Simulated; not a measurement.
The numbers below are computed, except where a source is named.
Pr3+, configuration [Kr] 4d10 4f2 5s2 5p5.75 5f0.25 (fractional occupations, a model configuration). Level of theory: scalar-relativistic Kohn-Sham, RPBE, spin-polarised, spherical densities, finite nucleus; open shells are filled with parallel spins first (spin-orbit coupling, left out, can overturn this in heavy ions); Fermi nuclear charge, rms radius 4.8919 fm (a radial shooting solver on a logarithmic mesh with Libxc functionals).

Unscreened Slater integrals over Kohn-Sham orbitals (eV). They are taken over the spin-up orbitals. Empty in this configuration: 5d.

| integral | value |
|---|---|
| F0(5f,5f) | 5.2711 |
| F2(5f,5f) | 2.8053 |
| F4(5f,5f) | 1.8666 |
| F6(5f,5f) | 1.3792 |
| F0(5f,4f) | 6.9924 |
| F2(5f,4f) | 0.95516 |
| F4(5f,4f) | 0.39139 |
| F6(5f,4f) | 0.24436 |
| G0(5f,4f) | 0.39149 |
| G2(5f,4f) | 0.37947 |
| G4(5f,4f) | 0.27048 |
| G6(5f,4f) | 0.20301 |
| F0(5f,5p) | 6.6970 |
| F2(5f,5p) | 1.5405 |
| G2(5f,5p) | 0.42327 |
| G4(5f,5p) | 0.30819 |
| F0(5f,5s) | 6.7643 |
| G3(5f,5s) | 0.18987 |
| F0(5f,5d) | 6.4866 |
| F2(5f,5d) | 2.2292 |
| F4(5f,5d) | 1.1986 |
| G1(5f,5d) | 1.7273 |
| G3(5f,5d) | 1.0814 |
| G5(5f,5d) | 0.77383 |
| F0(4f,4f) | 25.206 |
| F2(4f,4f) | 11.838 |
| F4(4f,4f) | 7.3963 |
| F6(4f,4f) | 5.3119 |
| F0(4f,5p) | 17.283 |
| F2(4f,5p) | 6.4546 |
| G2(4f,5p) | 3.6412 |
| G4(4f,5p) | 2.7858 |
| F0(4f,5s) | 19.055 |
| G3(4f,5s) | 4.0553 |
| F0(4f,5d) | 13.483 |
| F2(4f,5d) | 3.9503 |
| F4(4f,5d) | 2.0510 |
| G1(4f,5d) | 2.0819 |
| G3(4f,5d) | 1.6715 |
| G5(4f,5d) | 1.2724 |
| F0(5p,5p) | 14.717 |
| F2(5p,5p) | 7.9921 |
| F0(5p,5s) | 15.611 |
| G1(5p,5s) | 10.533 |
| F0(5p,5d) | 12.260 |
| F2(5p,5d) | 6.0924 |
| G1(5p,5d) | 7.1703 |
| G3(5p,5d) | 4.4725 |
| F0(5s,5s) | 16.750 |
| F0(5s,5d) | 12.705 |
| G2(5s,5d) | 4.6570 |
| F0(5d,5d) | 10.819 |
| F2(5d,5d) | 5.7379 |
| F4(5d,5d) | 3.8380 |

Derived for the open shells (J is the average intra-shell exchange parameter used in DFT+U). 4f: F4/F2 = 0.625, F6/F2 = 0.449, J = (286 F2 + 195 F4 + 250 F6)/6435 = 0.9566 eV. 5p: J = F2/5 = 1.598 eV. 5f: F4/F2 = 0.665, F6/F2 = 0.492, J = (286 F2 + 195 F4 + 250 F6)/6435 = 0.2348 eV.

Time and hardware: the calculation behind this took 0.26 s of wall time on one thread of Arm Neoverse V2. The host was shared, so the time is rough.
